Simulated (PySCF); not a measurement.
1-butanol (C4H10O), SMILES CCCCO. Atoms are numbered in the order given.

```xyz
15

C     -0.2908    -2.5043     0.0000
C      0.5234    -1.2204     0.0000
C     -0.3366     0.0342     0.0000
C      0.4663     1.3165     0.0000
O     -0.4223     2.4024     0.0000
H     -0.9413    -2.5636     0.8873
H      0.3549    -3.3955     0.0000
H     -0.9413    -2.5636    -0.8873
H      1.1906    -1.2068    -0.8803
H      1.1906    -1.2068     0.8803
H     -1.0005     0.0419    -0.8817
H     -1.0005     0.0419     0.8817
H      1.1308     1.3308    -0.8895
H      1.1308     1.3308     0.8895
H      0.0908     3.2152     0.0000
```

Geometry optimised at PBE0-D3(BJ)/def2-SVP. Other conformers were not sampled.

Two levels are set side by side: PBE/pcSseg-1 (PySCF) and PBE0/pcSseg-1 (PySCF). GIAO shifts against H2O (¹⁷O), TMS (¹H), TMS (¹³C) at the same level; non-relativistic, no solvent, atoms listed together averaged. Differences are taken from unrounded values.

```
quantity                 PBE0
-----------------------  ----
δ(¹³C) of C1 (ppm)       18.4
δ(¹³C) of C2 (ppm)       23.5
δ(¹³C) of C3 (ppm)       38.7
δ(¹³C) of C4 (ppm)       68.8
δ(¹⁷O) of O5 (ppm)       30.7
δ(¹H) of H9, H10 (ppm)   1.31
δ(¹H) of H11, H12 (ppm)  1.76
δ(¹H) of H13, H14 (ppm)  3.92
δ(¹H) of H15 (ppm)       0.37
```

What does PBE give, and how far is it from PBE0? (Estimate from the structure and the level; the computed values follow.)


| quantity | PBE | PBE minus PBE0 |
|---|---|---|
| δ(¹³C) of C1 (ppm) | 18.9 | 0.6 |
| δ(¹³C) of C2 (ppm) | 25.3 | 1.7 |
| δ(¹³C) of C3 (ppm) | 41.1 | 2.4 |
| δ(¹³C) of C4 (ppm) | 72.4 | 3.6 |
| δ(¹⁷O) of O5 (ppm) | 41.0 | 10.3 |
| δ(¹H) of H9, H10 (ppm) | 1.41 | 0.10 |
| δ(¹H) of H11, H12 (ppm) | 1.80 | 0.04 |
| δ(¹H) of H13, H14 (ppm) | 4.17 | 0.26 |
| δ(¹H) of H15 (ppm) | 0.23 | -0.13 |

Rough cost on one machine, each run with all the roots and properties that it gave: PBE0 against PBE within a factor of 2.
